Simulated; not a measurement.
Rf2+, 102 electrons, occupied as [Rn] 5f14 7s2. All-electron calculation, Dirac Kohn-Sham, RPBE, spin-unpolarised, spherical densities, finite nucleus; Fermi nuclear charge, rms radius 5.95 fm (estimated from 0.836 A^(1/3) + 0.57 fm). Program: a radial shooting solver on a logarithmic mesh with Libxc functionals.

Unscreened Slater integrals over Kohn-Sham orbitals (hartree). Large and small components are both included.

| integral | value |
|---|---|
| F0(7s1/2,7s1/2) | 0.31649 |
| F0(7s1/2,5f7/2) | 0.40003 |
| G3(7s1/2,5f7/2) | 0.021453 |
| F0(7s1/2,5f5/2) | 0.40103 |
| G3(7s1/2,5f5/2) | 0.020358 |
| F0(7s1/2,6p3/2) | 0.37994 |
| G1(7s1/2,6p3/2) | 0.055398 |
| F0(5f7/2,5f7/2) | 0.95496 |
| F2(5f7/2,5f7/2) | 0.47545 |
| F4(5f7/2,5f7/2) | 0.31171 |
| F6(5f7/2,5f7/2) | 0.22946 |
| F0(5f7/2,5f5/2) | 0.96884 |
| F2(5f7/2,5f5/2) | 0.48261 |
| F4(5f7/2,5f5/2) | 0.31660 |
| G2(5f7/2,5f5/2) | 0.48159 |
| G4(5f7/2,5f5/2) | 0.31605 |
| G6(5f7/2,5f5/2) | 0.23278 |
| F0(5f7/2,6p3/2) | 0.69297 |
| F2(5f7/2,6p3/2) | 0.28340 |
| G2(5f7/2,6p3/2) | 0.16035 |
| G4(5f7/2,6p3/2) | 0.12170 |
| F0(5f5/2,5f5/2) | 0.98333 |
| F2(5f5/2,5f5/2) | 0.49054 |
| F4(5f5/2,5f5/2) | 0.32214 |
| F0(5f5/2,6p3/2) | 0.69758 |
| F2(5f5/2,6p3/2) | 0.27921 |
| G2(5f5/2,6p3/2) | 0.15098 |
| G4(5f5/2,6p3/2) | 0.11569 |
| F0(6p3/2,6p3/2) | 0.59496 |
| F2(6p3/2,6p3/2) | 0.32562 |

Time and hardware: the run behind this took 0.22 s of wall time on one thread (processor not recorded).
